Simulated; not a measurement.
Results of a calculation; reference values are marked as such.
Removal energies from the meitnerium ion Mt4+, [Rn] 5f14 6d5, by Delta-SCF beside the eigenvalue of the level emptied. Level of theory: scalar-relativistic Kohn-Sham, BLYP, spin-polarised, spherical densities, finite nucleus; Fermi nuclear charge, rms radius of each element as measured or else 0.836 A^(1/3) + 0.57 fm (a radial shooting solver on a logarithmic mesh with Libxc functionals). Open shells are filled with parallel spins first.

removed from              final configuration  Delta-SCF (eV)  -eigenvalue (eV)
6d                              [Rn] 5f14 6d4          53.625            47.371
6p                          [Hg] 5f14 6p5 6d5          99.682            92.213
5f                              [Rn] 5f13 6d5          103.74            93.299
6s            [Xe] 4f14 5d10 5f14 6s1 6p6 6d5          163.45            154.85

Time and hardware: 5 timed runs behind this took 0.74 to 0.75 s of wall time each (median 0.75 s), on one thread (processor not recorded).
